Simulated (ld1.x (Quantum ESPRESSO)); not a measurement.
## Building the TM potential for astatine (PBE, fully relativistic).

```
Element                 : astatine (At)
Generator               : ld1.x (Quantum ESPRESSO) 7.5
Type                    : norm-conserving Troullier–Martins (Kleinman–Bylander form)
Functional              : PBE
Relativity              : fully relativistic
Frozen core             : [Xe] 4f14 5d10
Valence charge          : 7
Reference configuration : 6s2 6p5
Partial waves           : 6s (bound): rc 1.34 bohr; 6p (bound): rc 1.54 bohr
Local potential         : the p channel
Core correction         : none
```

Open shells are filled in proportion to 2j + 1 (rel_dist='average').

All-electron outer shells of the reference configuration (PBE, scalar-relativistic, ld1.x):

| shell | level (eV) | outermost node (bohr) | outermost maximum (bohr) |
| --- | --- | --- | --- |
| 5p | -116.83 | 0.46 | 0.82 |
| 5d | -39.62 | 0.49 | 0.97 |
| 6s | -19.37 | 0.93 | 1.70 |
| 6p | -6.67 | 1.07 | 2.19 |

Q: Does the generator finish with these settings?

A: Yes, a potential is produced.

Q: Estimate the cutoffs (Ry, on a coarse ladder) from which the occupation-weighted sum of valence levels, in a spherical-Bessel basis at the reference potential, stays within 10 and 1 mRy of its value at 400 Ry.

A: 140 Ry and 230 Ry.

Q: What does a ghost test show?

A: Ghost state, extra bound levels that the all-electron valence spectrum of the same l lacks: s at -1229.9 eV. A true bound ghost makes a file unfit for plane-wave use.

Q: Which valence shell sets the plane-wave cutoff?

A: 6s: its level needs 200 Ry to come within 1 mRy, against 120 Ry for 6p.

Q: Tests: 6s2 6p4; 6s2 6p3; 6s2 6p2; 6s1 6p5; 6s2 6p1; 6s1 6p6; 6s2 6p4.5. Which has the largest error in its energy relative to the reference configuration, and how large is it?

A: 6s2 6p1, with +4466 meV (all-electron minus pseudo) on +94.95 eV.

The calculation behind this took 2.4 s on one thread (processor not recorded).
